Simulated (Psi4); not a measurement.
The aim was a calculation of H2ClSi, charge +1, singlet, at a GFN2-xTB geometry (a state made from the parent by changing its charge) with MP2/STO-3G (Psi4 1.11).

The Psi4 input:
```
memory 2 GB

molecule mol {
1 1
Si   -0.94269567    0.01012546
Cl    0.98099277   -0.01053681    0.02817887
H    -1.72598901    1.23865864   -0.06654742
H    -1.75314884   -1.20128934   -0.03339030
}

set basis sto-3g
set reference rhf

energy('mp2')
print_variables()
```

It wrote (shortened):

```
Traceback (most recent call last):
  File "psi4", line 375, in <module>
  File "<string>", line 15, in <module>
  File "site-packages/psi4/driver/molutil.py", line 285, in geometry
  File "site-packages/qcelemental/molparse/from_string.py", line 263, in from_string
  File "site-packages/qcelemental/molparse/from_string.py", line 243, in from_string
  File "site-packages/qcelemental/molparse/from_string.py", line 190, in parse_as_xyz_ish

qcelemental.exceptions.MoleculeFormatError: Unprocessable Molecule remnants under [psi4, xyz, xyz+, psi4+]:
1 1

Printing out the relevant lines from the Psithon --> Python processed input file:
    from psi4.driver.wrapper_database import database, db, DB_RGT, DB_RXN
    from psi4.driver.wrapper_autofrag import auto_fragments
    psi4_io = core.IOManager.shared_object()
    core.set_memory_bytes(2000000000)

--> mol = geometry("""
    1 1
    Si   -0.94269567    0.01012546
    Cl    0.98099277   -0.01053681    0.02817887
    H    -1.72598901    1.23865864   -0.06654742
    H    -1.75314884   -1.20128934   -0.03339030

!------------------------------------------------------------------!
!                                                                  !
!  Unprocessable Molecule remnants under [psi4, xyz, xyz+, psi4+]: !
! 1 1                                                              !
!                                                                  !
!------------------------------------------------------------------!
```

Task: Why isn't this the intended calculation, and what should change?

Result: The z coordinate of atom 1 was lost. The program stops before any SCF cycle: `qcelemental.exceptions.MoleculeFormatError: Unprocessable Molecule remnants under [psi4, xyz, xyz+, psi4+]:`. Mend: give three coordinates.
```diff
 1 1
-Si   -0.94269567    0.01012546
-Cl    0.98099277   -0.01053681    0.02817887
-H    -1.72598901    1.23865864   -0.06654742
-H    -1.75314884   -1.20128934   -0.03339030
+  Si   -0.942696    0.010125   -0.027079
+  Cl    0.980993   -0.010537    0.028179
+  H    -1.725989    1.238659   -0.066547
+  H    -1.753149   -1.201289   -0.033390
 }
```
The mended run converges to -741.16730 Eh.
